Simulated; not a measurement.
Gas-phase electronic energies from the program, PBE0-D4/def2-TZVP geometries. CCSD(T)/CBS adds triple-zeta CCSD(T) − MP2 to the extrapolated MP2 energy (def2 sets, frozen cores). This one scheme is used for every species. DFT in def2-TZVPP. B3LYP here is the variant with VWN-RPA as its local correlation; programs differ in this. Each species was taken in one conformer, which may not be the lowest.

`C#C[SiH2][PH][AlH2]` + H₂ → `C#C[SiH2]P` + `[AlH3]`  (hydrogenolysis of a P–Al bond)

**Question.** Is it downhill or uphill in electronic energy at CCSD(T)/CBS, and by how much? (Best estimate.)

**Answer.** The program gave: Uphill: ΔE = +80.1 kJ/mol.

**Question.** What do these levels give: PBE0-D4, ωB97X-V, B3LYP, BHLYP, SCS-MP2/def2-TZVPP, HF/CBS(def2)? (Best estimate.)

**Answer.** Computed: PBE0-D4 90.1, ωB97X-V 72.8, B3LYP 49.8, BHLYP 46.9, SCS-MP2/def2-TZVPP 69.3, HF/CBS(def2) 22.8 kJ/mol.

Largest T1 diagnostic among the species: 0.014.

At CCSD(T), def2-SVP lies −25.2 kJ/mol from the extrapolated value and def2-TZVPP −5.0 kJ/mol. In def2-TZVPP, CCSD(T) changes the Hartree–Fock value by +52.0 kJ/mol (the triples alone add +11.2 kJ/mol) and MP2 changes it by +62.7 kJ/mol.

Wall times of runs on species here (2 to 11 atoms): CCSD(T)/def2-SVP single point (4 runs), 0.1 to 3.8 s each; PBE0-D4/def2-TZVP vibrational analysis (4 runs), 0.15 s to 3 min each. They ran on 2 to 4 threads of Arm Neoverse V1 (where recorded). Some hosts were shared, so the times are rough. The program was a development build.
